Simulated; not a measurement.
Born–Oppenheimer molecular dynamics of CH3AlSe (6 atoms, charge 0, multiplicity 1). It starts at the highest image of a converged band. Of that band: Neighbouring images differ by up to 1.4 eV, so the band resolves the path poorly. A vibrational analysis at the climbing image gives one clearly imaginary mode, 1051i cm⁻¹: a first-order saddle point.

Method: RKS PBE-D4/def2-SVP.

```yaml
ensemble: NVE (velocity Verlet)
time_step: 0.5 fs
steps_asked: 200
starting_velocities_drawn_for: 100 K
seed: 6873
```

Frames 2.5 fs apart, positions in Å.

Velocities at 5.0 fs (Å/ps):

```
C -1.46 2.86 0.02
Al -0.59 -0.59 -0.83
Se 0.12 -0.28 0.34
H 1.23 7.80 -12.27
H 10.47 -3.00 8.91
H 12.12 -1.10 -1.46
```

```xyz
6
Properties=species:S:1:pos:R:3 time_fs=5.0 energy_less_start_eV=0.013 T=74
C 0.018 0.434 -0.889
Al 0.352 0.572 0.897
Se 0.004 -1.737 0.042
H -1.086 -0.908 -0.581
H 0.553 0.330 -1.851
H 0.368 1.237 2.345
6
Properties=species:S:1:pos:R:3 time_fs=7.5 energy_less_start_eV=0.001 T=99
C 0.014 0.441 -0.890
Al 0.350 0.571 0.895
Se 0.005 -1.738 0.043
H -1.090 -0.879 -0.618
H 0.577 0.326 -1.831
H 0.397 1.233 2.339
6
Properties=species:S:1:pos:R:3 time_fs=10.0 energy_less_start_eV=-0.021 T=142
C 0.009 0.446 -0.893
Al 0.349 0.569 0.895
Se 0.005 -1.738 0.044
H -1.089 -0.830 -0.663
H 0.600 0.330 -1.819
H 0.426 1.228 2.330
6
Properties=species:S:1:pos:R:3 time_fs=12.5 energy_less_start_eV=-0.117 T=328
C 0.003 0.448 -0.899
Al 0.348 0.567 0.895
Se 0.006 -1.739 0.045
H -1.054 -0.750 -0.712
H 0.618 0.342 -1.814
H 0.456 1.224 2.323
6
Properties=species:S:1:pos:R:3 time_fs=15.0 energy_less_start_eV=-0.476 T=1023
C -0.009 0.447 -0.908
Al 0.346 0.564 0.897
Se 0.006 -1.740 0.047
H -0.970 -0.608 -0.777
H 0.628 0.361 -1.811
H 0.489 1.226 2.321
6
Properties=species:S:1:pos:R:3 time_fs=17.5 energy_less_start_eV=-1.300 T=2599
C -0.026 0.437 -0.920
Al 0.345 0.558 0.900
Se 0.007 -1.740 0.049
H -0.838 -0.344 -0.888
H 0.630 0.388 -1.808
H 0.528 1.235 2.319
6
Properties=species:S:1:pos:R:3 time_fs=20.0 energy_less_start_eV=-1.389 T=2801
C -0.037 0.427 -0.934
Al 0.343 0.550 0.904
Se 0.009 -1.740 0.052
H -0.838 -0.040 -1.079
H 0.628 0.426 -1.806
H 0.574 1.252 2.312
6
Properties=species:S:1:pos:R:3 time_fs=22.5 energy_less_start_eV=-2.182 T=4309
C -0.024 0.424 -0.945
Al 0.340 0.537 0.909
Se 0.011 -1.739 0.056
H -1.185 0.163 -1.364
H 0.640 0.473 -1.812
H 0.625 1.277 2.293
6
Properties=species:S:1:pos:R:3 time_fs=25.0 energy_less_start_eV=-1.232 T=2484
C -0.025 0.412 -0.961
Al 0.337 0.521 0.915
Se 0.015 -1.736 0.060
H -1.417 0.421 -1.602
H 0.673 0.516 -1.828
H 0.676 1.306 2.262
6
Properties=species:S:1:pos:R:3 time_fs=27.5 energy_less_start_eV=-1.015 T=2065
C -0.044 0.396 -0.986
Al 0.334 0.501 0.921
Se 0.018 -1.731 0.064
H -1.417 0.693 -1.725
H 0.698 0.539 -1.828
H 0.726 1.338 2.220
6
Properties=species:S:1:pos:R:3 time_fs=30.0 energy_less_start_eV=-1.605 T=3203
C -0.080 0.381 -1.019
Al 0.329 0.479 0.925
Se 0.021 -1.724 0.068
H -1.201 0.909 -1.716
H 0.702 0.532 -1.798
H 0.770 1.369 2.173
6
Properties=species:S:1:pos:R:3 time_fs=32.5 energy_less_start_eV=-2.090 T=4110
C -0.126 0.373 -1.055
Al 0.324 0.454 0.927
Se 0.025 -1.716 0.071
H -0.832 1.008 -1.577
H 0.714 0.489 -1.753
H 0.810 1.395 2.123
```

Of the whole run (100 fs, mean temperature of the second half 2919 K): The conserved energy stayed within 3.4 meV per atom of its start (net change -0.76 meV per atom), so there is no drift, though single steps change it by up to 21 meV in the whole system, a sign of fast motions only just resolved. The system heated up, since it started high on the potential surface and ran downhill. A run of 0.1 ps of so small a system gives no equilibrium averages. The orbitals stay closed-shell, which can raise the energy where a bond breaks towards radicals; this wasn't checked here.

The run took 6.9 min on 1 thread of Arm Neoverse V1 (shared host), peak memory 0.14 GiB.
